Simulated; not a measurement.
Consider the ligand exchange at a B–N bond: `BN[SiH](F)F` + `NC(=O)S` → `BNC(=O)S` + `N[SiH](F)F`.

Computed with an electronic-structure code on PBE0-D4/def2-TZVP structures; ΔE is electronic, products minus reactants. CCSD(T)/CBS adds triple-zeta CCSD(T) − MP2 to the extrapolated MP2 energy (def2 sets, frozen cores). This one scheme is used for every species. DFT in def2-TZVPP. Each species was taken in one conformer, which may not be the lowest.

| species | PBE energy (Eh) |
| --- | --- |
| `BN[SiH](F)F` | -571.05904 |
| `NC(=O)S` | -567.82532 |
| `BNC(=O)S` | -593.25657 |
| `N[SiH](F)F` | -545.62455 |

Question: Work out ΔE.

Answer: ΔE = (-593.25657) + (-545.62455) − (-571.05904) − (-567.82532) = 0.00324 Eh = +8.5 kJ/mol. CCSD(T)/CBS gives +6.3 kJ/mol.

Largest T1 diagnostic among the species: 0.016.

Leaving LDA and LC-ωPBE aside and taking each functional with its dispersion term where it has one, the values, not all of them listed here, spread over 1.9 kJ/mol, from B2PLYP to PBE0-D4.

Wall-clock times of runs on species here: PBE0-D4/def2-TZVP vibrational analysis (4 runs), 62 s to 2.2 min each. They ran on 2 threads of various AMD EPYC, Arm Neoverse and Intel Xeon processors. Shared hosts; development build.
